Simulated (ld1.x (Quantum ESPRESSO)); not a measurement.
# Building the RRKJ potential for Mo (Z = 42) (LDA (PZ), scalar-relativistic).

Input for ld1.x (Quantum ESPRESSO) 7.5:

```
&input
   title='Mo', zed=42., rel=1, dft='PZ', iswitch=3,
   config='[Kr] 4d4.5 5s0 5p0',
   nld=3, rlderiv=2.25, eminld=-6.0, emaxld=5.0, deld=0.02
 /
 &inputp
   pseudotype=2, tm=.false., lloc=0,
   nlcc=.true., new_core_ps=.true., rcore=1.35,
   file_pseudopw='Mo.UPF', file_wfcaegen='ae.wfc', file_wfcncgen='nc.wfc', file_beta='beta', file_chi='chi'
 /
3
4P  2  1   6.00   0.00  1.60  1.60  0.0
4D  3  2   4.50   0.00  2.05  2.05  0.0
5S  1  0   0.00   0.00  2.00  2.00  0.0
 &test
   configts(1)='4p6 4d4.5 5s0 5p0'
 /
```

Command:

```bash
ld1.x < Mo.in > Mo.out
```

The program printed (shortened: banner, matrices, multipoles, cross overlaps and the repeated all-electron block are left out):

```
Program LD1 v.7.5
     --------------------------- All-electron run ----------------------------

     Mo
     scalar relativistic calculation

     atomic number is 42.00
     dft =PZ   lsd =0 sic =0 latt =0  beta=0.20 tr2=1.0E-14
     Exchange-correlation= PZ
                           (   1   1   0   0   0   0   0)
     mesh =1229 r(mesh) = 100.71859 a.u. xmin = -7.00 dx = 0.01250
     1 Ry =  13.60569312 eV, c = 137.03599908

     n l     nl                  e(Ry)          e(Ha)          e(eV)
     1 0     1S 1( 2.00)     -1455.8365      -727.9183    -19807.6647
     2 0     2S 1( 2.00)      -206.4487      -103.2244     -2808.8783
     2 1     2P 1( 6.00)      -184.7975       -92.3988     -2514.2981
     3 0     3S 1( 2.00)       -35.8558       -17.9279      -487.8434
     3 1     3P 1( 6.00)       -28.7611       -14.3805      -391.3142
     4 0     4S 1( 2.00)        -5.6442        -2.8221       -76.7938
     4 1     4P 1( 6.00)        -3.7423        -1.8711       -50.9163
     3 2     3D 1(10.00)       -17.1785        -8.5892      -233.7253
     4 2     4D 1( 4.50)        -1.1484        -0.5742       -15.6245
     5 0     5S 1( 0.00)        -1.0237        -0.5118       -13.9279
     5 1     5P 1( 0.00)        -0.6826        -0.3413        -9.2867

     final scf error:  5.5E-15 reached in  30 iterations

     Etot =   -8087.826081 Ry,   -4043.913040 Ha, -110040.479688 eV

     Ekin =    8336.878580 Ry,    4168.439290 Ha,  113429.011558 eV
     Encl =  -19463.861174 Ry,   -9731.930587 Ha, -264819.322121 eV
     Eh   =    3276.932304 Ry,    1638.466152 Ha,   44584.935310 eV
     Exc  =    -237.775790 Ry,    -118.887895 Ha,   -3235.104434 eV

     normalization and overlap integrals

     s(1S/1S) =  1.000000  <r> =   0.0352  <r2> =    0.0017  r(max) =   0.0229
     s(2S/2S) =  1.000000  <r> =   0.1539  <r2> =    0.0279  r(max) =   0.1303
     s(2P/2P) =  1.000000  <r> =   0.1340  <r2> =    0.0219  r(max) =   0.1041
     s(3S/3S) =  1.000000  <r> =   0.4297  <r2> =    0.2116  r(max) =   0.3819
     s(3P/3P) =  1.000000  <r> =   0.4312  <r2> =    0.2165  r(max) =   0.3771
     s(4S/4S) =  1.000000  <r> =   1.1050  <r2> =    1.3856  r(max) =   0.9874
     s(4P/4P) =  1.000000  <r> =   1.2328  <r2> =    1.7446  r(max) =   1.0643
     s(3D/3D) =  1.000000  <r> =   0.4156  <r2> =    0.2078  r(max) =   0.3206
     s(4D/4D) =  1.000000  <r> =   1.8040  <r2> =    3.9259  r(max) =   1.3666
     s(5S/5S) =  1.000000  <r> =   3.0424  <r2> =   10.4209  r(max) =   2.6841
     s(5P/5P) =  1.000000  <r> =   3.7199  <r2> =   15.6354  r(max) =   3.2376

     ------------------------ End of All-electron run ------------------------

     --------------------- Generating NC pseudopotential ---------------------

      Generating local pot.: lloc=0, matching radius rcloc =   2.0000

      Computing core charge for nlcc:

       r > 1.37 : true rho core
      Core charge pseudized with two Bessel functions
      Integrated core pseudo-charge :   3.63

      Wfc   4P  rcut= 1.588  Estimated cut-off energy=       71.64 Ry
      This function has    0 nodes for 0 < r <    1.588

      Wfc   4D  rcut= 2.039  Estimated cut-off energy=       56.23 Ry
      This function has    0 nodes for 0 < r <    2.039

     ------------------- End of pseudopotential generation -------------------

     Computing logarithmic derivative in   2.23916
     Computing logarithmic derivative in   2.23916
     Computing the partial wave expansion
       no projector for channel:   0
     R is outside the sphere for l=    1 j= 0.00
     R is outside the sphere for l=    2 j= 0.00

     ---------------------- Testing the pseudopotential ----------------------

     Mo
     scalar relativistic calculation

     atomic number is 42.00   valence charge is 12.00
     dft =PZ   lsd =0 sic =0 latt =0  beta=0.20 tr2=1.0E-14
     mesh =1229 r(mesh) = 100.71859 xmin = -7.00 dx = 0.01250

     n l     nl             e AE (Ry)        e PS (Ry)    De AE-PS (Ry)
     2 1     4P   1( 6.00)       -3.74228       -3.74228       -0.00000
     3 2     4D   1( 4.50)       -1.14838       -1.14838        0.00000
     1 0     5S   1( 0.00)       -1.02368       -1.02368       -0.00000
     3 1     5P   1( 0.00)       -0.68256       -0.62206       -0.06050  !

     eps = 3.9E-15  iter =  3

     Etot =   -8087.826081 Ry,   -4043.913040 Ha, -110040.479688 eV
     Etotps =   -97.146904 Ry,     -48.573452 Ha,   -1321.750957 eV

     Ekin =      39.535437 Ry,      19.767719 Ha,     537.907024 eV
     Encl =    -109.781460 Ry,     -54.890730 Ha,   -1493.652859 eV
     Ehrt =      67.703086 Ry,      33.851543 Ha,     921.147410 eV
     Ecxc =     -17.688365 Ry,      -8.844183 Ha,    -240.662466 eV
     (Ecc =      -4.251496 Ry,      -2.125748 Ha,     -57.844549 eV)
     Epseu=     -76.915601 Ry,     -38.457801 Ha,   -1046.490066 eV

     ---------------------- End of pseudopotential test ----------------------
```

Generation and configuration tests took about 1.5 s on one core of a shared server CPU.

Transferability test of the new file with ld1.x, input:

```
&input
   title='Mo', zed=42., rel=1, dft='PZ', iswitch=2,
   config='[Kr] 4d4.5 5s0 5p0'
 /
 &test
   file_pseudo='Mo.UPF', nconf=10,
   configts(1)='4p6 4d4.5 5s0 5p0',
   configts(2)='4p6 4d5 5s1 5p0',
   configts(3)='4p6 4d5 5s0 5p0',
   configts(4)='4p6 4d4 5s0 5p0',
   configts(5)='4p6 4d4 5s2 5p0',
   configts(6)='4p6 4d5.5 5s0.5 5p0',
   configts(7)='4p6 4d4 5s1 5p0',
   configts(8)='4p6 4d2 5s0 5p0',
   configts(9)='4p6 4d4.5 5s0 5p0', lsdts(9)=1,
   configts(10)='4p6 4d5 5s1 5p0', lsdts(10)=1
 /
```

```bash
ld1.x < Mo.test.in > Mo.test.out
```

Pseudopotential blocks of its output, shortened (energy terms left out; the distinct warnings before each block abridged to one line each):

```
     ---------------------- Testing the pseudopotential ----------------------

     n l     nl             e AE (Ry)        e PS (Ry)    De AE-PS (Ry)
     2 1     4P   1( 6.00)       -3.74228       -3.74228       -0.00000
     3 2     4D   1( 4.50)       -1.14838       -1.14838        0.00000
     1 0     5S   1( 0.00)       -1.02368       -1.02368       -0.00000
     3 1     5P   1( 0.00)       -0.68256       -0.62206       -0.06050  !

     eps = 3.7E-15  iter = 12

     Etot =   -8087.826081 Ry,   -4043.913040 Ha, -110040.479688 eV
     Etotps =   -97.146904 Ry,     -48.573452 Ha,   -1321.750967 eV

     ---------------------- End of pseudopotential test ----------------------

          ---------------------- Testing the pseudopotential ----------------------

     n l     nl             e AE (Ry)        e PS (Ry)    De AE-PS (Ry)
     2 1     4P   1( 6.00)       -2.83621       -2.83593       -0.00028
     3 2     4D   1( 5.00)       -0.28925       -0.28912       -0.00013
     1 0     5S   1( 1.00)       -0.31821       -0.31952        0.00131
     3 1     5P   1( 0.00)       -0.08560       -0.06531       -0.02029  !

     eps = 5.6E-15  iter = 16

     Etot =   -8088.835692 Ry,   -4044.417846 Ha, -110054.216145 eV
     Etotps =   -98.157017 Ry,     -49.078509 Ha,   -1335.494257 eV
     dEtot_ae =      -1.009611 Ry
     dEtot_ps =      -1.010113 Ry,   Delta E=       0.000502 Ry

     ---------------------- End of pseudopotential test ----------------------

          ---------------------- Testing the pseudopotential ----------------------

     n l     nl             e AE (Ry)        e PS (Ry)    De AE-PS (Ry)
     2 1     4P   1( 6.00)       -3.34127       -3.33584       -0.00543  !
     3 2     4D   1( 5.00)       -0.78364       -0.78110       -0.00253
     1 0     5S   1( 0.00)       -0.74605       -0.74675        0.00070
     3 1     5P   1( 0.00)       -0.44623       -0.40386       -0.04237  !

     eps = 4.4E-15  iter = 12

     Etot =   -8088.307543 Ry,   -4044.153771 Ha, -110047.030311 eV
     Etotps =   -97.627652 Ry,     -48.813826 Ha,   -1328.291872 eV
     dEtot_ae =      -0.481462 Ry
     dEtot_ps =      -0.480748 Ry,   Delta E=      -0.000714 Ry

     ---------------------- End of pseudopotential test ----------------------

          ---------------------- Testing the pseudopotential ----------------------

     n l     nl             e AE (Ry)        e PS (Ry)    De AE-PS (Ry)
     2 1     4P   1( 6.00)       -4.18173       -4.18935        0.00762  !
     3 2     4D   1( 4.00)       -1.54772       -1.55170        0.00398
     1 0     5S   1( 0.00)       -1.32339       -1.32584        0.00245
     3 1     5P   1( 0.00)       -0.94261       -0.86108       -0.08153  !

     eps = 8.8E-15  iter = 10

     Etot =   -8087.153415 Ry,   -4043.576708 Ha, -110031.327610 eV
     Etotps =   -96.473287 Ry,     -48.236643 Ha,   -1312.585937 eV
     dEtot_ae =       0.672665 Ry
     dEtot_ps =       0.673617 Ry,   Delta E=      -0.000952 Ry

     ---------------------- End of pseudopotential test ----------------------

          ---------------------- Testing the pseudopotential ----------------------

     n l     nl             e AE (Ry)        e PS (Ry)    De AE-PS (Ry)
     2 1     4P   1( 6.00)       -3.02422       -3.03221        0.00798  !
     3 2     4D   1( 4.00)       -0.42621       -0.43008        0.00387
     1 0     5S   1( 2.00)       -0.37345       -0.37342       -0.00003
     3 1     5P   1( 0.00)       -0.11384       -0.08581       -0.02803  !

     eps = 9.6E-15  iter = 14

     Etot =   -8088.825501 Ry,   -4044.412751 Ha, -110054.077496 eV
     Etotps =   -98.145489 Ry,     -49.072744 Ha,   -1335.337400 eV
     dEtot_ae =      -0.999420 Ry
     dEtot_ps =      -0.998584 Ry,   Delta E=      -0.000836 Ry

     ---------------------- End of pseudopotential test ----------------------

          ---------------------- Testing the pseudopotential ----------------------

     n l     nl             e AE (Ry)        e PS (Ry)    De AE-PS (Ry)
     2 1     4P   1( 6.00)       -2.75713       -2.75219       -0.00494
     3 2     4D   1( 5.50)       -0.23275       -0.23087       -0.00188
     1 0     5S   1( 0.50)       -0.29418       -0.29657        0.00239
     3 1     5P   1( 0.00)       -0.07351       -0.05650       -0.01701  !

     eps = 6.8E-15  iter = 16

     Etot =   -8088.812929 Ry,   -4044.406465 Ha, -110053.906447 eV
     Etotps =   -98.132735 Ry,     -49.066368 Ha,   -1335.163884 eV
     dEtot_ae =      -0.986849 Ry
     dEtot_ps =      -0.985831 Ry,   Delta E=      -0.001017 Ry

     ---------------------- End of pseudopotential test ----------------------

          ---------------------- Testing the pseudopotential ----------------------

     n l     nl             e AE (Ry)        e PS (Ry)    De AE-PS (Ry)
     2 1     4P   1( 6.00)       -3.56493       -3.56887        0.00394
     3 2     4D   1( 4.00)       -0.95358       -0.95532        0.00173
     1 0     5S   1( 1.00)       -0.82979       -0.82924       -0.00055
     3 1     5P   1( 0.00)       -0.50824       -0.45555       -0.05269  !

     eps = 2.4E-15  iter =  9

     Etot =   -8088.228436 Ry,   -4044.114218 Ha, -110045.954010 eV
     Etotps =   -97.548638 Ry,     -48.774319 Ha,   -1327.216830 eV
     dEtot_ae =      -0.402355 Ry
     dEtot_ps =      -0.401734 Ry,   Delta E=      -0.000622 Ry

     ---------------------- End of pseudopotential test ----------------------

          Warning: n=1, l=0 expected 0 nodes, found 1
     ---------------------- Testing the pseudopotential ----------------------

     n l     nl             e AE (Ry)        e PS (Ry)    De AE-PS (Ry)
     2 1     4P   1( 6.00)       -6.23003       -6.27380        0.04377  !
     3 2     4D   1( 2.00)       -3.41688       -3.43751        0.02063  !
     1 0     5S   1( 0.00)       -2.70040       -2.92987        0.22947  !
     3 1     5P   1( 0.00)       -2.17501       -1.97613       -0.19888  !

     eps = 1.5E-15  iter =  7

     Etot =   -8082.254145 Ry,   -4041.127072 Ha, -109964.669635 eV
     Etotps =   -91.547247 Ry,     -45.773624 Ha,   -1245.563749 eV
     dEtot_ae =       5.571936 Ry
     dEtot_ps =       5.599657 Ry,   Delta E=      -0.027721 Ry

     ---------------------- End of pseudopotential test ----------------------

          ---------------------- Testing the pseudopotential ----------------------

     n l     nl             e AE (Ry)        e PS (Ry)    De AE-PS (Ry)
     2 1     4P   1( 3.00)       -3.80486       -3.80583        0.00097
     3 2     4D   1( 4.50)       -1.21560       -1.21672        0.00112
     1 0     5S   1( 0.00)       -1.06479       -1.06416       -0.00063
     3 1     5P   1( 0.00)       -0.70904       -0.64208       -0.06696  !
     2 1     4P   2( 3.00)       -3.61519       -3.60539       -0.00980  !
     3 2     4D   2( 0.00)       -1.01583       -1.00896       -0.00687  !
     1 0     5S   2( 0.00)       -0.92738       -0.92624       -0.00114
     3 1     5P   2( 0.00)       -0.61254       -0.56219       -0.05035  !

     eps = 2.8E-15  iter = 12

     Etot =   -8088.042568 Ry,   -4044.021284 Ha, -110043.425149 eV
     Etotps =   -97.372515 Ry,     -48.686257 Ha,   -1324.820554 eV
     dEtot_ae =      -0.216487 Ry
     dEtot_ps =      -0.225610 Ry,   Delta E=       0.009123 Ry

     ---------------------- End of pseudopotential test ----------------------

          ---------------------- Testing the pseudopotential ----------------------

     n l     nl             e AE (Ry)        e PS (Ry)    De AE-PS (Ry)
     2 1     4P   1( 3.00)       -2.87852       -2.87885        0.00033
     3 2     4D   1( 5.00)       -0.34200       -0.34240        0.00040
     1 0     5S   1( 1.00)       -0.35557       -0.35682        0.00124
     3 1     5P   1( 0.00)       -0.10433       -0.07917       -0.02516  !
     2 1     4P   2( 3.00)       -2.68471       -2.67426       -0.01046  !
     3 2     4D   2( 0.00)       -0.12641       -0.12000       -0.00641  !
     1 0     5S   2( 0.00)       -0.19007       -0.19023        0.00016
     3 1     5P   2( 0.00)       -0.01706       -0.00946       -0.00761  !

     eps = 2.8E-15  iter = 22

     Etot =   -8089.124077 Ry,   -4044.562038 Ha, -110058.139824 eV
     Etotps =   -98.454636 Ry,     -49.227318 Ha,   -1339.543567 eV
     dEtot_ae =      -1.297996 Ry
     dEtot_ps =      -1.307732 Ry,   Delta E=       0.009736 Ry

     ---------------------- End of pseudopotential test ----------------------
```
